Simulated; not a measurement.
`[SiH3]NC(Cl)=[Se]` + H–F → `FC(Cl)=[Se]` + `N[SiH3]`  (substitution at a C–N bond)

Computed with an electronic-structure code on PBE0-D4/def2-TZVP structures; ΔE is electronic, products minus reactants. CCSD(T)/CBS adds triple-zeta CCSD(T) − MP2 to the extrapolated MP2 energy (def2 sets, frozen cores). This one scheme is used for every species. DFT in def2-TZVPP. For Se outer-core shells are correlated without core-valence functions, which leaves a few kJ/mol of doubt a bond. Scalar relativity is left out up to krypton. One conformer a species, not always the lowest.

Q: Is it downhill or uphill in electronic energy at CCSD(T)/CBS, and by how much? (An estimate is asked.)

A: The calculation gave: Uphill: ΔE = +91.8 kJ/mol.

Q: What do these levels give: LDA (SPW92), PBE0-D4, r2SCAN0-D4, CAM-B3LYP-D4, ωB97X-V, BLYP, r2SCAN0, MP2/def2-SVP, CCSD(T)/def2-SVP, HF/def2-TZVPP, MP2/def2-TZVPP, MP2/CBS(def2)? (An estimate is asked.)

A: the program gave: LDA (SPW92) 85.3, PBE0-D4 88.7, r2SCAN0-D4 86.4, CAM-B3LYP-D4 79.6, ωB97X-V 78.7, BLYP 61.5, r2SCAN0 83.5, MP2/def2-SVP 93.1, CCSD(T)/def2-SVP 84.8, HF/def2-TZVPP 78.4, MP2/def2-TZVPP 97.8, MP2/CBS(def2) 102.1 kJ/mol.

Largest T1 diagnostic among the species: 0.016.

Leaving LDA and LC-ωPBE aside and taking each functional with its dispersion term where it has one, the values, not all of them listed here, spread over 19.4 kJ/mol, from B97M-V to PBE-QIDH. LDA lies +12.8 kJ/mol from PBE without D4. In def2-TZVPP, CCSD(T) changes the Hartree–Fock value by +9.1 kJ/mol (the triples alone add +1.4 kJ/mol) and MP2 changes it by +19.4 kJ/mol.

Wall times of runs on species here (2 to 9 atoms): PBE0-D4/def2-TZVPP single point (4 runs), 0.15 to 5.5 s each; CAM-B3LYP-D4/def2-TZVPP single point (4 runs), 0.2 to 4.4 s each; B97M-V/def2-TZVPP single point (4 runs), 0.45 to 9.5 s each; PBE0-D4/def2-TZVP vibrational analysis (4 runs), 1.2 s to 2.8 min each. They ran on 2 to 4 threads of various Arm Neoverse and Intel Xeon processors (where recorded). Some hosts were shared with other jobs. The program was a development build.
